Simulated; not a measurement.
I₂Pb (SMILES [I][Pb][I]), singlet, at a GFN2-xTB geometry (such geometries of metal compounds can be far from the true shape) (core potentials on I, Pb). Base run: the program with B3LYP/def2-SV(P).

Input for the program:
Input:
```yaml
crystal:
  periodic: [false, false, false]
  atoms:
    - {symbol: Pb, position_ang: [-0.00852880, -0.00721361, 0.96279553]}
    - {symbol: I, position_ang: [1.06067820, -1.86389256, -0.74947342]}
    - {symbol: I, position_ang: [-1.04748270, 1.87505324, -0.74013476]}
basis:
  gaussian:
    orbitals: def2-SV_P_.json
hamiltonian:
  xc: b3lyp
```
The basis file holds def2-SV(P) in the JSON format of the Basis Set Exchange.

The base run was repeated with changes; each row names its change, and settings that it needs were set with it.

```csv
change,ΔE vs base (kcal/mol),<S^2>
base,0.000,0.000
charge = 1; multiplicity = 2,206.4,0.757
charge = 2; multiplicity = 1,548.0,0.000
reference = unrestricted,0.000,0.000
charge = 1; multiplicity = 4; reference = restricted open-shell,278.2,3.750
charge = 0; multiplicity = 5,170.5,6.005
charge = 1; multiplicity = 4,277.2,3.756
charge = -1; multiplicity = 2; reference = restricted open-shell,-31.89,0.750
charge = -1; multiplicity = 2,-32.18,0.752
charge = 1; multiplicity = 2; reference = restricted open-shell,207.0,0.750
charge = 0; multiplicity = 5; reference = restricted open-shell,171.5,6.000
charge = 0; multiplicity = 3,60.08,2.005
```

All states are at the same geometry, so the differences are vertical. Another spin state of an ion may lie lower. Anions depend strongly on diffuse functions, and one that lies above the neutral species isn't bound at this level. A row whose <S^2> is well above S(S+1) is a mixture of spin states.
